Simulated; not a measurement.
All-electron atom: Db+ in [Rn] 5f14 6d2 7s2.

Calculated with a radial shooting solver on a logarithmic mesh with Libxc functionals: non-relativistic Kohn-Sham, r2SCAN, spin-polarised, spherical densities, point nucleus; open shells are filled with parallel spins first (spin-orbit coupling, left out, can overturn this in heavy ions); meta-GGA in the generalised Kohn-Sham scheme; relativity is left out, which matters for an element this heavy.

Energy parts (hartree):
total: -35130.7621
kinetic: 35124.6100
electron-nucleus: -83317.1431
Hartree: 13603.4737
exchange-correlation: -541.7026

Orbitals (lengths in bohr, moments of r in powers of bohr):
[
 {"orbital": "1s up", "occ.": "1", "eigenvalue (hartree)": "-4862.356", "<r^2>": "0.0002766"},
 {"orbital": "1s down", "occ.": "1", "eigenvalue (hartree)": "-4862.357", "<r^2>": "0.0002766"},
 {"orbital": "2s up", "occ.": "1", "eigenvalue (hartree)": "-867.8181", "<r^2>": "0.004204"},
 {"orbital": "2s down", "occ.": "1", "eigenvalue (hartree)": "-867.8148", "<r^2>": "0.004204"},
 {"orbital": "2p up", "occ.": "3", "eigenvalue (hartree)": "-843.0866", "<r^2>": "0.003077"},
 {"orbital": "2p down", "occ.": "3", "eigenvalue (hartree)": "-843.0843", "<r^2>": "0.003077"},
 {"orbital": "3s up", "occ.": "1", "eigenvalue (hartree)": "-229.0504", "<r^2>": "0.02481"},
 {"orbital": "3s down", "occ.": "1", "eigenvalue (hartree)": "-229.0501", "<r^2>": "0.02481"},
 {"orbital": "3p up", "occ.": "3", "eigenvalue (hartree)": "-216.6208", "<r^2>": "0.02250"},
 {"orbital": "3p down", "occ.": "3", "eigenvalue (hartree)": "-216.6205", "<r^2>": "0.02250"},
 {"orbital": "3d up", "occ.": "5", "eigenvalue (hartree)": "-193.4149", "<r^2>": "0.01682"},
 {"orbital": "3d down", "occ.": "5", "eigenvalue (hartree)": "-193.4135", "<r^2>": "0.01682"},
 {"orbital": "4s up", "occ.": "1", "eigenvalue (hartree)": "-62.37100", "<r^2>": "0.1061"},
 {"orbital": "4s down", "occ.": "1", "eigenvalue (hartree)": "-62.37031", "<r^2>": "0.1061"},
 {"orbital": "4p up", "occ.": "3", "eigenvalue (hartree)": "-56.33739", "<r^2>": "0.1052"},
 {"orbital": "4p down", "occ.": "3", "eigenvalue (hartree)": "-56.33638", "<r^2>": "0.1052"},
 {"orbital": "4d up", "occ.": "5", "eigenvalue (hartree)": "-45.03461", "<r^2>": "0.1012"},
 {"orbital": "4d down", "occ.": "5", "eigenvalue (hartree)": "-45.03287", "<r^2>": "0.1012"},
 {"orbital": "4f up", "occ.": "7", "eigenvalue (hartree)": "-29.21608", "<r^2>": "0.08846"},
 {"orbital": "4f down", "occ.": "7", "eigenvalue (hartree)": "-29.21435", "<r^2>": "0.08846"},
 {"orbital": "5s up", "occ.": "1", "eigenvalue (hartree)": "-14.46305", "<r^2>": "0.4208"},
 {"orbital": "5s down", "occ.": "1", "eigenvalue (hartree)": "-14.45976", "<r^2>": "0.4209"},
 {"orbital": "5p up", "occ.": "3", "eigenvalue (hartree)": "-11.91338", "<r^2>": "0.4485"},
 {"orbital": "5p down", "occ.": "3", "eigenvalue (hartree)": "-11.91035", "<r^2>": "0.4486"},
 {"orbital": "5d up", "occ.": "5", "eigenvalue (hartree)": "-7.33952", "<r^2>": "0.5242"},
 {"orbital": "5d down", "occ.": "5", "eigenvalue (hartree)": "-7.33649", "<r^2>": "0.5240"},
 {"orbital": "5f up", "occ.": "7", "eigenvalue (hartree)": "-1.74235", "<r^2>": "0.8470"},
 {"orbital": "5f down", "occ.": "7", "eigenvalue (hartree)": "-1.73426", "<r^2>": "0.8382"},
 {"orbital": "6s up", "occ.": "1", "eigenvalue (hartree)": "-2.35327", "<r^2>": "2.090"},
 {"orbital": "6s down", "occ.": "1", "eigenvalue (hartree)": "-2.31362", "<r^2>": "2.057"},
 {"orbital": "6p up", "occ.": "3", "eigenvalue (hartree)": "-1.61049", "<r^2>": "2.577"},
 {"orbital": "6p down", "occ.": "3", "eigenvalue (hartree)": "-1.56030", "<r^2>": "2.531"},
 {"orbital": "6d up", "occ.": "2", "eigenvalue (hartree)": "-0.52966", "<r^2>": "5.149"},
 {"orbital": "6d down", "occ.": "0", "eigenvalue (hartree)": "-0.46644", "<r^2>": "5.433"},
 {"orbital": "7s up", "occ.": "1", "eigenvalue (hartree)": "-0.40075", "<r^2>": "13.38"},
 {"orbital": "7s down", "occ.": "1", "eigenvalue (hartree)": "-0.37845", "<r^2>": "14.66"},
 {"orbital": "7p up", "occ.": "0", "eigenvalue (hartree)": "-0.25278", "<r^2>": "18.40"},
 {"orbital": "7p down", "occ.": "0", "eigenvalue (hartree)": "-0.24661", "<r^2>": "20.22"}
]

The highest occupied level is 7s down at -10.298 eV. The configuration is held as typed, so some empty levels lie below it. The density falls to 0.001 e/bohr^3 at r = 4.90 bohr. The electron density at the nucleus is 8.392e+05 e/bohr^3. The spin density at the nucleus is 0.432 e/bohr^3 (1s 0.021, 2s -0.104, 3s -0.118, 4s 0.089, 5s 0.435, 6s -3.375, 7s 3.484). Summed over all electrons, <r^2> = 81.85 bohr^2, which gives a Langevin (diamagnetic) susceptibility term of -64.8 x 10^-6 cm^3/mol.

Run time: the run behind this took 0.37 s of wall time on one thread (processor not recorded).
